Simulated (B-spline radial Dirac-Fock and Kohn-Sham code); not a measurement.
EELS cross sections of the Cn O2 edge

System: atomic copernicium, [Rn] 5f14 6d10 7s2 (predicted ground configuration). Method: the first Born approximation with generalised oscillator strengths from a Dirac-Hartree-Slater potential (longitudinal and transverse terms; continuum final states only, so no white lines or fine structure). Computed with an atomic code on a B-spline grid. The edge is taken at 676.7 eV (orbital energy of the model).

Generalised oscillator strength df/dE of the whole subshell in 10⁻³ per eV, against momentum transfer:

| q (1/a₀) | 65 eV above | 100 eV above | 200 eV above | 300 eV above |
| --- | --- | --- | --- | --- |
| 0.0400 | 0.426 | 0.367 | 0.243 | 0.173 |
| 0.0527 | 0.426 | 0.368 | 0.243 | 0.173 |
| 0.0695 | 0.426 | 0.368 | 0.243 | 0.173 |
| 0.0916 | 0.427 | 0.368 | 0.244 | 0.173 |
| 0.121 | 0.428 | 0.369 | 0.244 | 0.173 |
| 0.159 | 0.429 | 0.370 | 0.244 | 0.173 |
| 0.210 | 0.431 | 0.371 | 0.245 | 0.174 |
| 0.277 | 0.436 | 0.374 | 0.247 | 0.175 |
| 0.365 | 0.443 | 0.380 | 0.250 | 0.177 |
| 0.481 | 0.455 | 0.390 | 0.256 | 0.180 |
| 0.634 | 0.478 | 0.407 | 0.266 | 0.186 |
| 0.836 | 0.516 | 0.440 | 0.283 | 0.197 |
| 1.10 | 0.584 | 0.503 | 0.314 | 0.215 |
| 1.45 | 0.707 | 0.626 | 0.370 | 0.248 |
| 1.91 | 0.927 | 0.869 | 0.476 | 0.309 |
| 2.52 | 1.30 | 1.33 | 0.679 | 0.424 |
| 3.33 | 1.83 | 2.11 | 1.05 | 0.644 |
| 4.39 | 2.29 | 3.03 | 1.60 | 1.03 |
| 5.78 | 2.16 | 3.30 | 2.00 | 1.44 |
| 7.62 | 1.31 | 2.31 | 1.65 | 1.38 |
| 10.0 | 0.458 | 0.913 | 0.749 | 0.711 |
| 13.2 | 0.0720 | 0.177 | 0.162 | 0.171 |
| 17.5 | 0.00585 | 0.0160 | 0.0157 | 0.0179 |
| 23.0 | 0.00192 | 0.00259 | 0.00277 | 0.00308 |
| 30.3 | 0.000448 | 0.000610 | 0.000662 | 0.000743 |
| 40.0 | 7.90e-05 | 9.01e-05 | 0.000102 | 0.000116 |

As q goes to zero the values tend to the optical oscillator strength. At 300 eV above the edge the largest value on this grid is at q = 5.78 per a₀; a free electron at rest would take up the loss of 977 eV at q = 8.47 per a₀, where the Bethe ridge forms once the loss is well above the edge energy.
